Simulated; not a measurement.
Consider the substitution at a C–N bond: `CCNC` + `BNC` → `BN(C)CC` + CH₃NH₂.

Calculated with an electronic-structure code (gas phase, PBE0-D4/def2-TZVP geometries, no zero-point term in ΔE). CCSD(T)/CBS is the MP2 limit (def2-TZVPP, def2-QZVPP) plus CCSD(T) − MP2 in def2-TZVPP, frozen cores. DFT in def2-TZVPP. B3LYP here is the variant with VWN-RPA as its local correlation; programs differ in this. Each species was taken in one conformer, which may not be the lowest.

`CCNC`:

```xyz
13

C     0.033   -1.828    0.353
C     0.025   -0.329    0.562
N     0.139    0.376   -0.696
C     0.074    1.812   -0.551
H     0.943   -2.138   -0.165
H    -0.022   -2.356    1.307
H    -0.823   -2.145   -0.250
H     0.877   -0.038    1.186
H    -0.881   -0.036    1.126
H    -0.588    0.060   -1.326
H     0.107    2.288   -1.534
H    -0.827    2.170   -0.024
H     0.943    2.162    0.013
```

`BNC`:

Cartesian coordinates in Å:
```
B -0.763 0.119 1.178
N -0.382 0.334 -0.134
C 0.751 -0.247 -0.816
H -0.111 -0.623 1.856
H -1.734 0.680 1.596
H -0.928 0.958 -0.708
H 1.280 -0.904 -0.126
H 0.438 -0.838 -1.682
H 1.448 0.521 -1.164
```

`BN(C)CC`:

Cartesian coordinates in Å:
```
B -1.179 0.565 1.002
N -0.083 -0.160 0.562
C 0.621 -1.085 1.425
C 0.508 -0.115 -0.766
C -0.149 0.830 -1.743
H -1.746 1.323 0.274
H -1.540 0.408 2.134
H 1.672 -0.794 1.533
H 0.157 -1.100 2.409
H 0.600 -2.099 1.008
H 0.498 -1.133 -1.178
H 1.569 0.151 -0.657
H 0.381 0.779 -2.697
H -0.117 1.862 -1.389
H -1.193 0.568 -1.918
```

CH₃NH₂:

```xyz
7

C     0.501   -0.264    0.048
N    -0.790    0.372    0.249
H     0.851   -0.301   -0.994
H     0.462   -1.289    0.424
H     1.258    0.262    0.635
H    -1.509   -0.107   -0.279
H    -0.773    1.327   -0.083
```

Task: Is it downhill or uphill in electronic energy at CCSD(T)/CBS, and by how much? (An estimate is asked.)

Result: the program gave: Nearly level: ΔE = 0.00 eV.

Task: What do these levels give: LDA (SPW92), PBE0-D4, BLYP, PBE0, B3LYP, r2SCANh, CAM-B3LYP, LC-ωPBE, HF/def2-SVP, HF/def2-TZVPP, MP2/def2-TZVPP, MP2/def2-QZVPP? (An estimate is asked.)

Result: Computed: LDA (SPW92) 0.00, PBE0-D4 0.04, BLYP 0.10, PBE0 0.07, B3LYP 0.09, r2SCANh 0.05, CAM-B3LYP 0.08, LC-ωPBE 0.06, HF/def2-SVP 0.17, HF/def2-TZVPP 0.14, MP2/def2-TZVPP 0.00, MP2/def2-QZVPP 0.00 eV.

Largest T1 diagnostic among the species: 0.012.

In def2-TZVPP, CCSD(T) changes the Hartree–Fock value by −0.13 eV (the triples alone add −0.02 eV) and MP2 changes it by −0.14 eV. The D4 term adds −0.05 eV with B3LYP and −0.03 eV with PBE0; it sums over pairs of atoms, weighted by their polarisabilities, and B3LYP, whose exchange is more repulsive, gets the larger term.

Wall times of runs on species here (7 to 15 atoms): PBE0-D4/def2-TZVPP single point (4 runs), 0.85 to 10 s each on 2 to 4 threads; CCSD(T)/def2-SVP single point (4 runs), 0.6 to 16 s each on 2 to 4 threads; LC-wPBE/def2-TZVPP single point (2 runs), 0.85 to 9.5 s each on 4 threads; MP2/def2-QZVPP single point (4 runs), 4.6 to 73 s each on 2 to 4 threads; CCSD(T)/def2-TZVPP single point (4 runs), 7 s to 14 min each on 2 to 4 threads; PBE0-D4/def2-TZVP vibrational analysis (4 runs), 25 s to 17 min each on 2 to 4 threads. They ran on Arm Neoverse V2 or Intel Xeon at 2.5 GHz (where recorded). Some hosts were shared, so the times are rough. The program was a development build.
